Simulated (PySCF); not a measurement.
Isomers of C5H10GeO, mass 159.994 u with the commonest isotopes. Method used: PySCF, PBE0-D3(BJ)/def2-SVP geometry optimisation, gas phase. One conformer each, none proved a minimum here; rigid rotors.

**Question.** Order these by dipole moment, smallest first.
A. `[OH:1][CH2:2][C@H:3]1[CH:4]=[CH:5][CH2:6][GeH2:7]1` with H–O1–C2–C3 -178°, O1–C2–C3–C4 -66°, C2–C3–C4–C5 108°, C4–C5–C6–Ge7 11°, C5–C6–Ge7–C3 -15°, C2–C3–Ge7–C6 -105°
B. `[CH3:1][O:2][C@@H:3]1[CH:4]=[CH:5][CH2:6][GeH2:7]1` with C1–O2–C3–C4 -172°, O2–C3–C4–C5 -130°, C4–C5–C6–Ge7 7°, C5–C6–Ge7–C3 -9°, O2–C3–Ge7–C6 127°
C. `[CH2:1]=[CH:2][CH2:3]/[CH:4]=[CH:5]/[O:6][GeH3:7]` with C1–C2–C3–C4 120°, C2–C3–C4–C5 -21°, C4–C5–O6–Ge7 0°

**Answer.** B (0.97 D), C (1.47 D), A (1.77 D).

**Question.** Order these by out-of-plane moment Σ m c² = (Ia + Ib − Ic)/2, smallest first.
A. `[OH:1][CH2:2][C@H:3]1[CH:4]=[CH:5][CH2:6][GeH2:7]1` with H–O1–C2–C3 -178°, O1–C2–C3–C4 -66°, C2–C3–C4–C5 108°, C4–C5–C6–Ge7 11°, C5–C6–Ge7–C3 -15°, C2–C3–Ge7–C6 -105°
B. `[CH3:1][O:2][C@@H:3]1[CH:4]=[CH:5][CH2:6][GeH2:7]1` with C1–O2–C3–C4 -172°, O2–C3–C4–C5 -130°, C4–C5–C6–Ge7 7°, C5–C6–Ge7–C3 -9°, O2–C3–Ge7–C6 127°
C. `[CH2:1]=[CH:2][CH2:3]/[CH:4]=[CH:5]/[O:6][GeH3:7]` with C1–C2–C3–C4 120°, C2–C3–C4–C5 -21°, C4–C5–O6–Ge7 0°

**Answer.** C (11.94 u·Å²), B (13.74 u·Å²), A (61.48 u·Å²).

**Question.** Order these by radius of gyration √(Σ m r²/M), smallest first.
A. `[CH3:1][O:2][C@@H:3]1[CH:4]=[CH:5][CH2:6][GeH2:7]1` with C1–O2–C3–C4 -172°, O2–C3–C4–C5 -130°, C4–C5–C6–Ge7 7°, C5–C6–Ge7–C3 -9°, O2–C3–Ge7–C6 127°
B. `[OH:1][CH2:2][C@H:3]1[CH:4]=[CH:5][CH2:6][GeH2:7]1` with H–O1–C2–C3 -178°, O1–C2–C3–C4 -66°, C2–C3–C4–C5 108°, C4–C5–C6–Ge7 11°, C5–C6–Ge7–C3 -15°, C2–C3–Ge7–C6 -105°
C. `[CH2:1]=[CH:2][CH2:3]/[CH:4]=[CH:5]/[O:6][GeH3:7]` with C1–C2–C3–C4 120°, C2–C3–C4–C5 -21°, C4–C5–O6–Ge7 0°

**Answer.** B (1.662 Å), A (1.749 Å), C (2.450 Å).

| SMILES | point group | Ia (u·Å²) | Ib (u·Å²) | Ic (u·Å²) | κ | μa (D) | μb (D) | μc (D) |
| --- | --- | --- | --- | --- | --- | --- | --- | --- |
| C=CC/C=C/[O][GeH3] | C1 | 70.87 | 901.10 | 948.09 | -0.99 | 0.96 | 1.11 | 0.02 |
| CO[C@@H]1C=C[CH2][GeH2]1 | C1 | 182.62 | 320.38 | 475.52 | -0.40 | 0.30 | 0.48 | 0.79 |
| OC[C@H]1C=C[CH2][GeH2]1 | C1 | 211.74 | 291.53 | 380.31 | -0.23 | 1.71 | 0.45 | 0.00 |

Time and hardware: 3 timed runs behind this (PBE0-D3(BJ)/def2-SVP geometry optimisation; inputs of 17 atoms) took 1.7 to 2.3 min of wall time each, on one thread of Arm Neoverse V1 or Arm Neoverse V2. The hosts were shared with other jobs.
